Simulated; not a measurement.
Program: an electronic-structure code.

A structure relaxed at PBE0-D4/def2-TZVP, charge 0, multiplicity 1:

```csv
atom,x (Å),y (Å),z (Å)
C1,1.969,0.047,1.054
C2,0.694,0.016,0.370
C3,-0.371,-0.010,-0.202
Si4,-1.971,-0.047,-1.056
H5,1.993,0.852,1.793
H6,2.786,0.211,0.347
H7,2.154,-0.896,1.574
H8,-2.235,-1.412,-1.579
H9,-1.962,0.912,-2.189
H10,-3.056,0.328,-0.113
```

Problem. Give its formula and SMILES.

Solution. C3H6Si, `CC#C[SiH3]`.

Problem. Point group (tolerance 0.08 Å, 0.16 Å for H)?

Solution. C3.

Problem. Summarise the bond lengths by kind.

Solution. 2 × C–C 1.209 to 1.447 Å; 3 × C–H 1.093 Å; 1 × C–Si 1.814 Å; 3 × H–Si 1.485 Å.

Wall-clock time of a run on this molecule: PBE0-D4/def2-TZVP vibrational analysis, 2.7 min. It ran on 2 threads of Arm Neoverse V1. Shared host; development build.
